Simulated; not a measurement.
Reactions of CH7AlBNSi (`B[SiH2][CH]1[NH][AlH]1`).

Isolated molecules relaxed with PBE0-D4/def2-TZVP; ΔE leaves out vibrations. CBS: MP2 limit from def2 TZ/QZ plus the TZ coupled-cluster correction, frozen cores. This one scheme is used for every species. Functionals use def2-TZVPP. For Br outer-core shells are correlated without core-valence functions, which leaves a few kJ/mol of doubt a bond. Scalar relativity is left out up to krypton. One conformer a species, not always the lowest.

```json
{"reaction": "`B[SiH2][CH]1[NH][AlH]1` + `CO[SiH2]N` → `BN[SiH2]OC` + `[SiH3][CH]1[NH][AlH]1`", "B2PLYP (eV)": "-1.72", "PBE0-D4 (eV)": "-1.61", "PBE-D4 (eV)": "-1.57"}
{"reaction": "`B[SiH2][CH]1[NH][AlH]1` + `OB[SiH2][AlH2]` → `BOB[SiH2][AlH2]` + `[SiH3][CH]1[NH][AlH]1`", "B2PLYP (eV)": "-1.54", "PBE0-D4 (eV)": "-1.41", "PBE-D4 (eV)": "-1.40"}
{"reaction": "`B[SiH2][CH]1[NH][AlH]1` + `CF` → `B[SiH2]CF` + `[CH2]1[NH][AlH]1`", "B2PLYP (eV)": "0.24", "PBE0-D4 (eV)": "0.28", "PBE-D4 (eV)": "0.28"}
{"reaction": "`B[SiH2][CH]1[NH][AlH]1` + `B[SiH2]O` → `BO[SiH2]B` + `[SiH3][CH]1[NH][AlH]1`", "B2PLYP (eV)": "-1.82", "PBE0-D4 (eV)": "-1.67", "PBE-D4 (eV)": "-1.61"}
{"reaction": "`B[SiH2][CH]1[NH][AlH]1` + H–F → `B[SiH2]F` + `[CH2]1[NH][AlH]1`", "B2PLYP (eV)": "-1.38", "PBE0-D4 (eV)": "-1.17", "PBE-D4 (eV)": "-1.12"}
{"reaction": "`B[SiH2][CH]1[NH][AlH]1` + `N[SiH]([SiH3])S` → `BN[SiH]([SiH3])S` + `[SiH3][CH]1[NH][AlH]1`", "B2PLYP (eV)": "-1.82", "PBE0-D4 (eV)": "-1.73", "PBE-D4 (eV)": "-1.70"}
{"reaction": "`B[SiH2][CH]1[NH][AlH]1` + `N[SiH2]F` → `B[SiH2]N[SiH2]F` + `[CH2]1[NH][AlH]1`", "B2PLYP (eV)": "-0.42", "PBE0-D4 (eV)": "-0.41", "PBE-D4 (eV)": "-0.37"}
{"reaction": "`B[SiH2][CH]1[NH][AlH]1` + `CBr` → `B[SiH2]Br` + `C[CH]1[NH][AlH]1`", "B2PLYP (eV)": "-1.15", "PBE0-D4 (eV)": "-1.15", "PBE-D4 (eV)": "-1.08"}
{"reaction": "`B[SiH2][CH]1[NH][AlH]1` + `BO` → `B[SiH2]BO` + `[CH2]1[NH][AlH]1`", "B2PLYP (eV)": "0.19", "PBE0-D4 (eV)": "0.13", "PBE-D4 (eV)": "0.09"}
{"reaction": "`B[SiH2][CH]1[NH][AlH]1` + `C#N` → `B[SiH2]C#N` + `[CH2]1[NH][AlH]1`", "B2PLYP (eV)": "-0.47", "PBE0-D4 (eV)": "-0.39", "PBE-D4 (eV)": "-0.35"}
```

(1) Give the CCSD(T)/CBS values in the same order. (An estimate is asked.)

Largest T1 diagnostic: 0.017, for `BOB[SiH2][AlH2]`.

Results:

(1) The program gave: -1.66, -1.45, 0.28, -1.74, -1.24, -1.78, -0.43, -1.17, 0.21, -0.40 eV.

Wall-clock times of runs on species here (2 to 13 atoms): PBE-D4/def2-TZVPP single point (24 runs), 0.2 to 3.9 s each on 2 to 4 threads; PBE0-D4/def2-TZVPP single point (24 runs), 0.15 to 4.4 s each on 2 to 4 threads; PBE0-D4/def2-TZVP relaxation (24 runs), 0.76 s to 2.9 min each on 2 to 4 threads, plus one NVIDIA H100 GPU for one of the runs; CCSD(T)/def2-TZVPP single point (24 runs), 0.25 s to 4.2 min each on 2 to 4 threads, plus one NVIDIA H100 GPU for one of the runs; PBE0-D4/def2-TZVP vibrational analysis (20 runs), 1.2 s to 2.9 min each on 2 to 4 threads. They ran on various AMD EPYC, Arm Neoverse and Intel Xeon processors (where recorded). Some hosts and some GPUs were shared, and the program was a development build.
